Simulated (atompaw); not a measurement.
## Pseudopotential generation for nitrogen: PAW (atompaw), PBE, scalar-relativistic.

N, PAW, made with atompaw 4.2.0.5 (PBE, scalar-relativistic). Core [He], reference 2s2 2p3. Waves: 2s (bound): rc 2.60 bohr; 2s channel at 0.05 Ry: rc 2.60 bohr; 2p (bound): rc 2.55 bohr; 2p channel at 0.45 Ry: rc 2.60 bohr; 3d channel at 0.45 Ry: rc 2.60 bohr. Local part: ultrasoft scheme with l = 3 at 0.5 Ry, radius 1.85 bohr. Core correction: smooth core density matched at 2.10 bohr. Augmentation charge: sinc compensation charge, radius 2.50 bohr; PAW radius 2.60 bohr; waves and projectors: custom polynom vanderbiltortho.

All-electron outer shells of the reference configuration (PBE, scalar-relativistic, ld1.x):

```json
{"shell": "1s", "level (eV)": "-384.72", "outermost node (bohr)": "–", "outermost maximum (bohr)": "0.15"}
{"shell": "2s", "level (eV)": "-18.58", "outermost node (bohr)": "0.32", "outermost maximum (bohr)": "1.02"}
{"shell": "2p", "level (eV)": "-7.09", "outermost node (bohr)": "–", "outermost maximum (bohr)": "0.98"}
```

Calculated quality:

```
Cutoffs needed                                           : 10 Ry and 18 Ry (the cutoffs (Ry, on a coarse ladder) from which the occupation-weighted sum of valence levels, in a spherical-Bessel basis at the reference potential, stays within 10 and 1 mRy of its value at 400 Ry)
Ghost test                                               : no extra level below or beside the all-electron valence levels (s, p, d, f tested) (spherical-Bessel basis up to 400 Ry, 20 bohr box)
Lowest eigenvalue of the overlap operator                : 0.87 (p channel)
Overlap eigenvalues printed by atompaw (projector basis) : 1.9, 2.2, 19.6, 273, 2.55e+03
Share of each valence orbital outside the PAW sphere     : 2s 4 %, 2p 10 %
```

Generation and tests took about 1.4 s on one core of a shared server CPU.
